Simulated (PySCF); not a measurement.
# Radial density of Fm⁶⁶⁺ (fermium, charge +66)

MN15, [Ar] 3d10 4s2 4p4, high-spin 3P determinant. Computed with PySCF 2.14 in an uncontracted even-tempered set (17 s from 11 bohr⁻², ratio 2.5; 11 p from 14 bohr⁻², ratio 2.5; 7 d from 25 bohr⁻², ratio 2.5; 4 f from 69 bohr⁻², ratio 2.7; 4 g from 100 bohr⁻², ratio 2.7), with no relativity, point nucleus.

```csv
r (bohr),4πr²ρ (e/bohr),4πr²(ρα − ρβ)
0.000253,0.5596,0.0000
0.000426,1.529,-0.0001
0.000716,4.078,-0.0003
0.00120,10.45,-0.0006
0.00203,25.04,-0.0007
0.00341,53.63,0.0039
0.00573,95.53,0.0406
0.00965,127.8,0.2356
0.0162,123.7,0.9370
0.0273,139.0,2.0267
0.0459,182.9,0.8879
0.0772,147.1,1.2435
0.130,158.1,2.8222
0.218,47.50,4.8202
0.367,19.07,6.1433
0.618,0.1952,0.0499
```

A non-relativistic calculation at this Z misses sizeable relativistic shifts. Spin-orbit coupling is strong in this species (close to jj coupling), so the high-spin LS determinant is a model state, not a physical level.
